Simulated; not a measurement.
A set of 12 reactions (ligand exchange), with CCSD(T)/CBS values in kJ/mol:

```csv
reaction,ΔE
`B[CH2][GeH2][SeH]` + `C=CS` → `BSC=C` + `[CH3][GeH2][SeH]`,-88.6
`[NH2][Al]([NH2])[NH2]` + HCl → `[NH2][Al]([NH2])[Cl]` + NH₃,-89.6
`[OH][SnH2][SeH]` + H–F → `[OH][SnH2][F]` + H₂Se,24.8
`C[CH](C)[In]([NH2])[NH2]` + `CNC` → `C[N](C)[In]([NH2])[NH2]` + `CCC`,-32.2
`C=C[SiH2]O[SiH](F)F` + `F[SiH](F)S` → `C=C[SiH2]S[SiH](F)F` + `O[SiH](F)F`,40.1
`O[CH]([SiH3])[GeH3]` + `N[SiH2]O[SiH3]` → `[SiH3]N[SiH2]O[SiH3]` + `O[CH2][GeH3]`,-65.6
`C/N=C(\C)BO` + CH₃NH₂ → `CNBO` + `C/C=N/C`,-124.8
`[SiH3]C([SiH3])(Cl)Cl` + `[CH2]1[NH][AlH]1` → `[SiH3][N]1[CH2][AlH]1` + `[SiH3]C(Cl)Cl`,-71.6
`F[SiH2]S[SiH](F)F` + `SS` → `F[SiH2]SS` + `F[SiH](F)S`,5.2
`BSBC` + `NCF` → `CBNCF` + `BS`,-63.9
`[SiH3][Sb]([SiH3])[Cl]` + `[OH][GeH]([OH])[OH]` → `[OH][GeH]([OH])[O][SiH3]` + `[SiH3][SbH][Cl]`,-57.4
`C[SiH](O)P` + `O[SiH2]F` → `F[SiH2]OP` + `C[SiH2]O`,40.0
```

Computed with an electronic-structure code on PBE0-D4/def2-TZVP structures; ΔE is electronic, products minus reactants. CCSD(T)/CBS is the MP2 limit (def2-TZVPP, def2-QZVPP) plus CCSD(T) − MP2 in def2-TZVPP, frozen cores. This one scheme is used for every species. Double bonds are as drawn, so ΔE can hold a change between cis and trans. DFT in def2-TZVPP. def2 core potentials past Kr. For Ge, In, Sb, Se, Sn outer-core shells are correlated without core-valence functions, which leaves a few kJ/mol of doubt a bond. Scalar relativity is left out up to krypton. One conformer a species, not always the lowest.

Problem. Give the mean, mean absolute and largest difference (level minus CCSD(T)/CBS, kJ/mol) for: PBE-D4, PBE0-D4, ωB97X-V, ωB97M-V, r2SCAN, HF/def2-TZVPP, MP2/def2-TZVPP, SCS-MP2/def2-TZVPP, CCSD/def2-TZVPP, CCSD(T)/def2-TZVPP, HF/def2-QZVPP, SCS-MP2/def2-QZVPP, HF/CBS(def2), CCSD/CBS(def2). (Best estimate.)

Solution. Computed: 
```json
{"level": "PBE-D4", "mean": "2.2", "mean absolute": "7.0", "largest": "19.1"}
{"level": "PBE0-D4", "mean": "1.1", "mean absolute": "4.7", "largest": "12.1"}
{"level": "ωB97X-V", "mean": "-2.6", "mean absolute": "3.0", "largest": "-15.1"}
{"level": "ωB97M-V", "mean": "-2.0", "mean absolute": "2.7", "largest": "-10.0"}
{"level": "r2SCAN", "mean": "-1.6", "mean absolute": "3.6", "largest": "-11.2"}
{"level": "HF/def2-TZVPP", "mean": "-9.9", "mean absolute": "15.3", "largest": "-32.8"}
{"level": "MP2/def2-TZVPP", "mean": "-1.2", "mean absolute": "2.1", "largest": "-3.8"}
{"level": "SCS-MP2/def2-TZVPP", "mean": "-3.6", "mean absolute": "4.3", "largest": "-11.6"}
{"level": "CCSD/def2-TZVPP", "mean": "-2.5", "mean absolute": "4.2", "largest": "-10.9"}
{"level": "CCSD(T)/def2-TZVPP", "mean": "-1.6", "mean absolute": "2.2", "largest": "-6.5"}
{"level": "HF/def2-QZVPP", "mean": "-10.4", "mean absolute": "16.4", "largest": "-35.3"}
{"level": "SCS-MP2/def2-QZVPP", "mean": "-2.9", "mean absolute": "3.7", "largest": "-9.4"}
{"level": "HF/CBS(def2)", "mean": "-10.4", "mean absolute": "16.6", "largest": "-35.6"}
{"level": "CCSD/CBS(def2)", "mean": "-0.9", "mean absolute": "2.4", "largest": "5.0"}
```

The largest T1 diagnostic in the set is 0.015, for `BS` (customary mark 0.02).

CCSD(T)/CBS is a level of theory with its own doubt, and the functionals carry their triple-zeta basis error, so these figures describe this set and don't rank the functionals.

Wall-clock times of runs on species here (2 to 17 atoms): PBE-D4/def2-TZVPP single point (47 runs), 0.2 to 24 s each on 2 to 4 threads, plus one NVIDIA H100 GPU for 5 of the runs; B97M-V/def2-TZVPP single point (39 runs), 0.45 to 39 s each on 2 to 4 threads, plus one NVIDIA H100 GPU for 2 of the runs; wB97M-V/def2-TZVPP single point (47 runs), 0.55 to 42 s each on 2 to 4 threads, plus one NVIDIA H100 GPU for 5 of the runs; CCSD(T)/def2-QZVPP single point (8 runs), 0.75 s to 5.6 min each on 2 to 4 threads, plus one NVIDIA H100 GPU for one of the runs; PBE0-D4/def2-TZVP relaxation (47 runs), 0.65 s to 4 min each on 2 to 4 threads, plus one NVIDIA H100 GPU for 6 of the runs; PBE0-D4/def2-TZVP vibrational analysis (38 runs), 1.2 s to 4 min each on 2 to 4 threads, plus one NVIDIA H100 GPU for one of the runs. They ran on various AMD EPYC, Arm Neoverse and Intel Xeon processors (where recorded). Some hosts and some GPUs were shared, so the times are rough. The program was a development build.
